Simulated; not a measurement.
Results of a calculation; reference values are marked as such.
Ac III, 87 electrons, occupied as [Rn] 7p1 (not the ground configuration). Level of theory: non-relativistic Kohn-Sham, PBE, spin-unpolarised, spherical densities, point nucleus; relativity is left out, which matters for an element this heavy (a radial shooting solver on a logarithmic mesh with Libxc functionals).

Local quantities along the radius. ELF = 1/(1 + alpha^2) is the electron localisation function; alpha = (tau - tau_W)/tau_unif compares the Pauli kinetic energy density with that of the uniform gas; s = |grad rho|/(2 (3 pi^2)^(1/3) rho^(4/3)) is the reduced gradient; r v_xc is r times the local exchange-correlation potential (hartree bohr); -r V(r) is the screened charge that the Kohn-Sham potential presents (atomic units).

r (bohr),ELF,alpha,s,r v_xc,-r V(r)
0.001489,0.999,0.02850,0.3936,-0.1428,88.20
0.00205,0.999,0.03262,0.4066,-0.1787,87.89
0.002823,0.998,0.03929,0.4250,-0.2241,87.46
0.00392,0.997,0.05119,0.4520,-0.2810,86.85
0.005398,0.995,0.07311,0.4898,-0.3451,86.04
0.007433,0.986,0.1189,0.5430,-0.4130,84.95
0.01032,0.949,0.2317,0.6145,-0.4771,83.47
0.01421,0.789,0.5179,0.6781,-0.5229,81.56
0.01957,0.446,1.115,0.6324,-0.5502,79.09
0.02695,0.345,1.378,0.3914,-0.5996,75.97
0.03741,0.584,0.8446,0.2667,-0.7607,72.02
0.05152,0.707,0.6440,0.3600,-0.8989,67.26
0.07095,0.496,1.008,0.4295,-0.9355,61.56
0.09849,0.421,1.172,0.2523,-1.016,54.84
0.1356,0.671,0.7003,0.2896,-1.228,47.61
0.1868,0.466,1.070,0.4434,-1.201,39.84
0.2572,0.413,1.192,0.1749,-1.277,31.98
0.3571,0.727,0.6124,0.3250,-1.522,24.41
0.4918,0.406,1.211,0.5999,-1.287,18.12
0.6772,0.451,1.104,0.2896,-1.260,13.17
0.9401,0.680,0.6860,0.5395,-1.320,9.231
1.295,0.283,1.591,0.6644,-1.053,6.378
1.783,0.665,0.7098,0.5440,-1.112,4.703
2.455,0.703,0.6504,1.163,-0.9317,3.585
3.408,0.037,5.083,1.767,-0.6403,2.913
4.694,0.124,2.656,1.184,-0.6537,2.742
6.464,0.144,2.442,3.111,-0.4720,2.485
8.973,0.009,10.64,11.29,-0.3048,2.305

On this mesh the ELF has minima near r = 0.027, 0.083, 0.22, 0.58, 1.3, 4.0 bohr, which separate the shells, and maxima near 0.052 (0.71), 0.14 (0.67), 0.36 (0.73), 0.79 (0.69), 2.1 (0.80), 5.5 (0.21).

Timing: the run behind this took 0.19 s of wall time on one thread of Arm Neoverse N1. The host was shared with other jobs.
